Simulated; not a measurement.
Pu II, 93 electrons, occupied as [Rn] 5f6 7s1 (the NIST ground configuration). Method: scalar-relativistic Kohn-Sham, PBE, spin-polarised, spherical densities, point nucleus; open shells are filled with parallel spins first (spin-orbit coupling, left out, can overturn this in heavy ions); computed with a radial shooting solver on a logarithmic mesh with Libxc functionals.

Normalised radial functions P(r) = r R(r), r in bohr:

```
   r/bohr * 6p up, o 5f up (the largest magnitude, 0.899, reaches the edge; | marks zero, & curves that meet)
 0.001382                             &
 0.001622                             &
 0.001903                             &
 0.002233                             &
 0.002621                             &
 0.003076                             &
  0.00358                             o*
 0.004202                             o*
 0.004931                             o*
 0.005786                             o*
  0.00679                             o*
 0.007968                             o *
 0.009351                             o *
  0.01097                             o *
  0.01277                             o  *
  0.01499                             o  *
  0.01759                             o   *
  0.02065                             o   *
  0.02423                             o    *
  0.02843                             o    *
  0.03336                             o    *
  0.03915                             o   *
  0.04558                             |o *
  0.05349                             |&
  0.06277                            *| o
  0.07366                         *   |  o
  0.08644                       *     |   o
   0.1014                      *      |    o
    0.119                       *     |      o
   0.1397                         *   |        o
   0.1626                             *          o
   0.1908                             |   *        o
    0.224                             |       *    o
   0.2628                             |         *  o
   0.3084                             |      *  o
   0.3619                             | *   o
   0.4247                        *   o|
   0.4984                 *   o       |
   0.5803              o*             |
   0.6809        o        *           |
   0.7991    o                    *   |
   0.9377  o                          |     *
      1.1  o                          |                *
    1.291    o                        |                       *
    1.515        o                    |                          *
    1.778           o                 |                        *
     2.07               o             |                    *
     2.43                  o          |               *
    2.851                     o       |         *
    3.346                        o    |     *
    3.926                          o  |  *
    4.608                           o |*
    5.407                            o*
    6.345                            o*
    7.387                             &
    8.669                             &
    10.17                             &
    11.94                             &
```

6p up: eigenvalue -29.456 eV, 4 radial nodes at r = 0.0578, 0.164, 0.377, 0.852 bohr, <r> = 1.77 bohr, 90 % of the charge inside 2.56 bohr. 5f up: eigenvalue -9.153 eV, 1 radial node at r = 0.419 bohr, <r> = 1.39 bohr, 90 % of the charge inside 2.29 bohr.

Run time: the run behind this took 0.37 s of wall time on one thread (processor not recorded).
